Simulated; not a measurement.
```yaml
crystal:
  periodic: [false, false, false]
  atoms:
    - {symbol: C, position_ang: [-1.255569, -0.183631, -0.625165]}
    - {symbol: C, position_ang: [-0.023185, -0.247101, -0.083136]}
    - {symbol: N, position_ang: [0.793577, -1.352853, -0.200996]}
    - {symbol: Al, position_ang: [0.467856, 1.337820, 0.934597]}
    - {symbol: H, position_ang: [-1.676572, -0.984283, -1.233288]}
    - {symbol: H, position_ang: [-1.887719, 0.680107, -0.459680]}
    - {symbol: H, position_ang: [1.779304, -1.225303, -0.057077]}
    - {symbol: H, position_ang: [0.571661, -2.029387, -0.915908]}
    - {symbol: H, position_ang: [1.933183, 1.476779, 1.540572]}
    - {symbol: H, position_ang: [-0.619235, 2.476651, 1.102979]}
basis:
  gaussian: {orbitals: aug-cc-pVTZ}
magnetization: {spin_polarized: true, initial_magnetization: 1}
hamiltonian: {xc: {name: CAM-B3LYP}, dispersion: d4}
output: {forces: true}
```

```sh
$ dft run in.yaml --threads 2 --pin off --events-out ev --progress --plain --max-ram 4352MiB
```

Shortened log:

```
Error: a molecule whose nuclei and cores have a total charge of 38 cannot have a net charge of 0 together with 1 unpaired electrons
```

In this input the number of unpaired electrons doesn't fit the electron count. The input was rejected before any iteration.
